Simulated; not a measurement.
Results of a calculation; reference values are marked as such.
All-electron atom: Bk3+ in [Rn] 5f8 (the NIST ground configuration). Level of theory: Dirac Kohn-Sham, PBE, spin-unpolarised, spherical densities, point nucleus; open shells fill j = l - 1/2 first (a radial shooting solver on a logarithmic mesh with Libxc functionals). Some entries of the table are withheld. Estimate them.

| orbital | occ. | eigenvalue (Ry) | r(max) (bohr) |
|---|---|---|---|
| 1s1/2 | 2 | -9704.637 | 0.007332 |
| 2s1/2 | 2 | -1851.296 | 0.04463 |
| 2p1/2 | 2 | -1787.308 | 0.03137 |
| 2p3/2 | 4 | -1419.629 | 0.04098 |
| 3s1/2 | 2 | -476.6234 | 0.1264 |
| 3p1/2 | 2 | -447.7028 | (1) |
| 3p3/2 | 4 | -361.7939 | (2) |
| 3d3/2 | 4 | -317.3167 | 0.1039 |
| 3d5/2 | 6 | -300.4634 | 0.1088 |
| 4s1/2 | 2 | -126.6330 | 0.2806 |
| 4p1/2 | 2 | -113.4326 | 0.2762 |
| 4p3/2 | 4 | -90.43938 | 0.3123 |
| 4d3/2 | 4 | -69.84220 | 0.2993 |
| 4d5/2 | 6 | -65.70182 | 0.3094 |
| 4f5/2 | 6 | (3) | 0.2599 |
| 4f7/2 | 8 | (4) | 0.2643 |
| 5s1/2 | 2 | -30.32068 | 0.5750 |
| 5p1/2 | 2 | -25.00327 | 0.5887 |
| 5p3/2 | 4 | -19.22055 | 0.6616 |
| 5d3/2 | 4 | -11.50199 | 0.7050 |
| 5d5/2 | 6 | -10.64089 | 0.7281 |
| 6s1/2 | 2 | -6.01250 | 1.209 |
| 6p1/2 | 2 | -4.42895 | 1.310 |
| 6p3/2 | 4 | -3.47522 | 1.510 |
| 5f5/2 | 6 | -2.36101 | 0.8836 |
| 5f7/2 | 2 | -2.24588 | 0.9014 |

Answer. 
(1) 3p1/2 r(max) (bohr): 0.1167
(2) 3p3/2 r(max) (bohr): 0.1356
(3) 4f5/2 eigenvalue (Ry): -38.57507
(4) 4f7/2 eigenvalue (Ry): -37.44864

Time and hardware: the calculation behind this took 0.2 s of wall time on one thread (processor not recorded).
